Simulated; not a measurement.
Coupled-cluster diagnostics for MoO2(CH3)2 (C₂H₆MoO₂).

Geometry of the singlet (r2SCAN-D4/def2-SVP):

| atom | x (Å) | y (Å) | z (Å) |
| --- | --- | --- | --- |
| Mo1 | 0.5160 | -0.5969 | 0.0612 |
| O2 | 0.7933 | -1.7623 | -1.1266 |
| O3 | 1.5005 | -0.8920 | 1.3988 |
| C4 | -1.4880 | -0.7220 | 0.6640 |
| H5 | -1.7588 | -1.7280 | 1.0235 |
| H6 | -2.1274 | -0.4755 | -0.2030 |
| H7 | -1.6634 | 0.0035 | 1.4781 |
| C8 | 1.0002 | 1.2865 | -0.7220 |
| H9 | 0.7615 | 2.0507 | 0.0398 |
| H10 | 0.3987 | 1.4623 | -1.6314 |
| H11 | 2.0675 | 1.3737 | -0.9824 |

In the def2 sets Mo takes a core potential; there is no spin–orbit coupling. Correlated methods freeze 4 core orbitals; core or outer-core shells of Mo are correlated, in sets that lack core-valence functions.

(1) Estimate the CCSD(T) correlation energy, the shares of MP2 and (T), T1 and the reference's ⟨S²⟩ for: charge 0, singlet, own geometry in def2-TZVP; and the rough time on 4 threads of Arm Neoverse V2 on a shared host.

Answers

(1) 
| state | basis | correlation (eV) | MP2 share (%) | (T) share (%) | T1 | ⟨S²⟩ (pure) | wall time | remarks |
| --- | --- | --- | --- | --- | --- | --- | --- | --- |
| charge 0, singlet, own geometry | def2-TZVP | -37.948 | 98.9 | 5.7 | 0.024 | 0.00 (0.00) | 2.4 min | test for broken spin undecided |
Customary marks for T1 are 0.02 (closed shells), 0.045 (open shells) and about 0.05 (3d metals). T1 exceeds 0.02 in 1 of 1 rows and 0.045 in 0; the higher it lies, the less the single-reference result can be trusted.
